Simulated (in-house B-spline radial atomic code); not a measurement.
A calculation on the rutherfordium ion Rf⁷⁺ (with a hole in an inner shell): its settings, and results tabulated from the run. All numbers are computed (Dirac-Hartree-Fock, average of the jj configuration; Fermi nucleus of rms radius 5.95324 fm) with a B-spline radial code for spherical atoms, not measured.

In the input, a minus or plus after the letter marks the j = l - 1/2 or j = l + 1/2 subshell.

Command:
```bash
python run_scf.py task.json out
```
Settings (nuclear radius in fm, mass in u):
```
Z                104
configuration    1s2 2s2 2p-1 2p+4 3s2 3p6 3d10 4s2 4p6 4d10 4f14 5s2 5p6 5d10 5f12 6s2 6p6
hamiltonian      dirac
method           hf
spin_polarised   False
nucleus          fermi
rms_radius       5.95324
atomic_mass      267.12179
speed_of_light   137.035999084
```

Output (hartree, bohr):
```
 radial grid: 67 intervals, B-splines of order 8, outer radius 24.9351 bohr

 iter        energy (Eh)    residual
    1      -37528.006294    3.34e+00
    2      -37555.767294    9.73e-01
    3      -37572.497844    2.44e-01
    4      -37573.410555    8.76e-02
    5      -37573.481444    2.48e-02
    6      -37573.490633    8.85e-03
    7      -37573.492362    5.02e-04
    8      -37573.492371    2.19e-04
    9      -37573.492372    9.63e-06
   10      -37573.492372    5.96e-07

 total energy                    -37573.49237
 kinetic                           49302.7092
 electron-nucleus                 -99759.1415
 electron-electron                 12882.9399

 first-order corrections (not in the total)
   Gaunt                            59.7876
   retardation                      -6.2700
   frequency dependence             -1.8667
   self-energy                      58.6598
   Uehling                         -18.0087
   Wichmann-Kroll                    1.0785
   recoil                            0.0445

 orbital      occ     eigenvalue          <r>       <r^2>       <1/r>       r_max    small
 1s1/2      2.000     -5840.7337    0.0112343 0.000180963     155.874    0.006356  1.71e-01
 2s1/2      2.000     -1165.3934    0.0460578  0.00259071     40.8405     0.03964  4.16e-02
 2p1/2      1.000     -1133.7656    0.0366396  0.00174015     40.8516     0.02709  4.18e-02
 2p3/2      4.000      -864.7584    0.0483657  0.00285549     26.4433     0.03758  3.35e-02
 3s1/2      2.000      -313.6271     0.120478   0.0167961     14.6489      0.1126  1.46e-02
 3p1/2      2.000      -296.9892     0.112086   0.0148403     14.6723      0.1033  1.48e-02
 3p3/2      4.000      -232.8960     0.133177   0.0206773     10.7182      0.1236  1.21e-02
 3d3/2      4.000      -207.3997     0.113945   0.0152489     10.6133     0.09395  1.20e-02
 3d5/2      6.000      -195.4973     0.119866   0.0167509     9.94896     0.09913  1.15e-02
 4s1/2      2.000       -90.6146     0.258783   0.0757789     6.27294      0.2489  5.57e-03
 4p1/2      2.000       -82.6810     0.255033   0.0742348     6.18999      0.2437  5.50e-03
 4p3/2      4.000       -64.6659     0.293303   0.0978111     4.88256       0.281  4.56e-03
 4d3/2      4.000       -52.2076     0.285596   0.0939639     4.71114      0.2671  4.33e-03
 4d5/2      6.000       -49.0565     0.296402    0.100981     4.47523      0.2773  4.12e-03
 4f5/2      6.000       -32.4528     0.277257   0.0889692     4.24172      0.2293  3.76e-03
 4f7/2      8.000       -31.5384      0.28247   0.0921915     4.15161      0.2338  3.67e-03
 5s1/2      2.000       -25.1795     0.522568    0.305324     2.84509      0.5024  1.96e-03
 5p1/2      2.000       -21.7077     0.535333    0.321896     2.74115      0.5101  1.86e-03
 5p3/2      4.000       -16.8668     0.612104    0.420384     2.25293      0.5814  1.51e-03
 5d3/2      4.000       -11.6652     0.658804    0.492007     2.04194      0.6083  1.28e-03
 5d5/2      6.000       -10.9250     0.683952    0.529939     1.94752      0.6303  1.20e-03
 5f5/2      5.143        -4.8826     0.832746    0.807734     1.55619      0.7044  8.09e-04
 5f7/2      6.857        -4.7451     0.851362    0.844387     1.51848      0.7181  7.77e-04
 6s1/2      2.000        -6.9166      1.09603       1.337     1.24922       1.025  5.45e-04
 6p1/2      2.000        -5.6373      1.16992     1.52739     1.16056       1.084  4.84e-04
 6p3/2      4.000        -4.6109      1.35635     2.04667    0.959903       1.255  3.61e-04
```

Run time, properties included: 1.3 s on 1 thread of Arm Neoverse V2 (shared host).

For the Dirac Hamiltonian the kinetic term is c α·p + (β - 1)c².
